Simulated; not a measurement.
Geometry optimisation, RKS B3LYP-D4/cc-pVDZ.

Input file:

```yaml
crystal:
  periodic: [false, false, false]
  atoms:
    - { symbol: B, position_ang: [-0.8902, 1.6981, 1.2602] }
    - { symbol: Si, position_ang: [-0.0247, 0.0507, 0.9941] }
    - { symbol: C, position_ang: [1.6701, 0.3689, 0.3374] }
    - { symbol: Al, position_ang: [-1.1358, -1.2353, -0.5758] }
    - { symbol: "N", position_ang: [-0.3603, -1.7911, -2.2151] }
    - { symbol: H, position_ang: [-2.0518, 1.7712, 1.6415] }
    - { symbol: H, position_ang: [-0.3637, 2.7589, 0.9946] }
    - { symbol: H, position_ang: [0.0942, -0.6458, 2.2698] }
    - { symbol: H, position_ang: [1.6482, 0.924, -0.5741] }
    - { symbol: H, position_ang: [2.2252, -0.5998, 0.2263] }
    - { symbol: H, position_ang: [2.2556, 0.9814, 1.1053] }
    - { symbol: H, position_ang: [-2.7048, -1.6537, -0.266] }
    - { symbol: H, position_ang: [-0.9416, -1.3079, -2.9926] }
    - { symbol: H, position_ang: [0.5667, -1.3489, -2.1768] }
basis:
  gaussian: { orbitals: cc-pVDZ }
hamiltonian:
  xc: b3lyp
  dispersion: d4
relax:
  f_tol: 0.015
  max_steps: 40
output:
  orbitals: {}
```

Launched with:

```bash
$ dft run input.yaml --threads 2 --pin off --max-ram 3072MiB --backend cpu --events-out ev --progress --plain --runs-dir out
```

Question: Where does it end, and by what steps?

Answer: The run ended unconverged. After 39 steps the energy has fallen by 1.148 eV; H7 moved furthest, 1.67 Å. Joined: B1–Al4.

```
step  energy less start (eV)  largest force component (eV/Å)  accepted
   0                  0.0000                           2.131       yes
   2                 -0.7500                           1.762       yes
   4                 -0.9471                           0.420       yes
   6                 -1.0049                           0.061       yes
   8                 -1.0100                           0.058       yes
  10                 -1.0103                           0.061       yes
  12                 -1.0141                           0.135       yes
  14                 -1.0164                           0.044       yes
  16                 -1.0187                           0.102       yes
  18                 -1.0213                           0.076       yes
  20                 -1.0227                           0.164       yes
  22                 -1.0216                           0.457        no
  24                 -1.0266                           0.101       yes
  26                 -1.0292                           0.230       yes
  28                 -1.0341                           0.275       yes
  30                 -1.0422                           0.372       yes
  32                 -1.0737                           0.405       yes
  34                 -1.1299                           0.360       yes
  36                 -1.1446                           0.105       yes
  38                 -1.1478                           0.057       yes
  39                 -1.1481                           0.039       yes
```

```xyz
14
Properties=species:S:1:pos:R:3
B -1.012 1.224 0.584
Si 0.407 0.308 1.402
C 2.201 0.264 0.810
Al -1.434 -0.733 -0.449
N -0.970 -0.825 -2.176
H -2.135 1.124 1.042
H -0.801 1.918 -0.385
H 0.220 -0.659 2.536
H 2.324 0.863 -0.106
H 2.541 -0.766 0.615
H 2.859 0.687 1.590
H -2.468 -1.819 0.075
H -1.382 -1.457 -2.859
H -0.362 -0.160 -2.650
```

Run time: 2.7 min on 2 threads of Arm Neoverse V2, with other jobs on the host, peak memory 0.3 GiB.
